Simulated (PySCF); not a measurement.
CH₇Si₂ (SMILES [SiH3][CH][SiH3]), doublet, at a GFN2-xTB geometry. Base run: DF-R2SCAN/6-311++G** (PySCF).

The PySCF input:
```python
from pyscf import gto, scf, dft
import numpy

mol = gto.M(
    atom='''
Si    1.65763983    0.18314501    0.25440143
C     0.06382217   -0.17599833   -0.63345436
Si   -1.68326469   -0.11248097   -0.00006696
H     2.54936727   -0.98178806    0.16588454
H     2.33758802    1.32021749   -0.38281448
H     1.39028229    0.49486312    1.65803440
H     0.16857909   -0.46487978   -1.67319845
H    -2.29097586   -1.44875685   -0.07982525
H    -2.48195771    0.79589703   -0.83494478
H    -1.69706811    0.35114051    1.38690757
''',
    basis='6-311++g**',
    spin=1,
    verbose=4,
)
print('smallest overlap eigenvalue', numpy.linalg.eigvalsh(mol.intor('int1e_ovlp'))[0])

mf = dft.UKS(mol)
mf.xc = 'r2scan'
mf = mf.density_fit(auxbasis='def2-universal-jkfit')
mf.kernel()
mf.analyze()
```

Each row names what was changed in the base input. The remove_linear_dep_ rows call `scf.addons.remove_linear_dep_(mf, threshold=t, lindep=t)`, with `lindep` set to the same value as the threshold.

| change | ΔE vs base (µEh) | basis functions | orbitals kept | dipole (D) | SCF cycles | outcome |
|---|---|---|---|---|---|---|
| base | 0.0 | 131 | 131 | 0.43 | 10 | converged |
| remove_linear_dep_ threshold = 1e-4 | 0.0 | 131 | 131 | 0.43 | 10 | converged |
| remove_linear_dep_ threshold = 1e-6 | 0.0 | 131 | 131 | 0.43 | 10 | converged |
| remove_linear_dep_ threshold = 1e-3 | - | 131 | - | - | 50 | not converged |
| remove_linear_dep_ threshold = 1e-5 | 0.0 | 131 | 131 | 0.43 | 10 | converged |
| remove_linear_dep_ threshold = 1e-8 | 0.0 | 131 | 131 | 0.43 | 10 | converged |
| cart = on | -790 | 134 | 134 | 0.43 | 10 | converged |
| remove_linear_dep_ threshold = 1e-2 | - | 131 | - | - | 50 | not converged |

Open shells are given as the SCF converged; they aren't shown to be the lowest states, and a large step between rows can be another state.
